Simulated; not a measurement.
HCl4Si2, charge +1, singlet, geometry from GFN2-xTB (a state made from the parent by changing its charge); BLYP/3-21G.

The program was given this input:
Input:
```yaml
crystal:
  periodic: [false, false, false]
  atoms:
    - {symbol: Cl, position_ang: [1.90058336, -1.96485343, -0.55721333]}
    - {symbol: Si, position_ang: [1.06146558, -0.22732936, -0.20031805]}
    - {symbol: Cl, position_ang: [2.28984178, 1.20640852, 0.33048083]}
    - {symbol: Si, position_ang: [-1.33409004, 0.01849011, -0.38242684]}
    - {symbol: Cl, position_ang: [-2.13906946, -1.00200039, 1.12123920]}
    - {symbol: Cl, position_ang: [-1.73071141, 1.96538221, -0.31527312]}
    - {symbol: H, position_ang: [-1.63421017, -0.56017836, -1.68854230]}
basis:
  gaussian:
    orbitals: 3-21G.json
    final_grid: {core_spheres: 10, valence_spheres: 20, degree: 41}
hamiltonian:
  xc: blyp
total_charge: 1
```
The basis file holds 3-21G in the JSON format of the Basis Set Exchange.

Problem. What does the program print? Leave out banner, timings and long lists.

Solution. 
```
Functional definition: BLYP
865 factors; integrals over basis functions are off by at most 2.6e-4 eV
mean field evaluation 1: about -65526.0116 eV, gradient 3.6e1 eV
mean field evaluation 2: about -65511.1388 eV, gradient 7.8e1 eV
mean field evaluation 4: about -65529.8293 eV, gradient 3.1e0 eV
mean field evaluation 8: about -65529.8445 eV, gradient 1.9e-1 eV
mean field evaluation 16: about -65529.8446 eV, gradient 9.6e-5 eV
mean field -65529.84458615 eV, -2408.1773708169 hartree, gradient 2.1e-5 eV, S^2 0.000000; 0 other end points of the search recorded, 0 dependent functions left out
reference -65529.84494688 eV, -2408.1773840736 hartree; 48, 48 occupied and 32, 32 virtual orbitals, 865 factors
Total energy: -65529.84494688 eV, -2408.1773840736 hartree
```
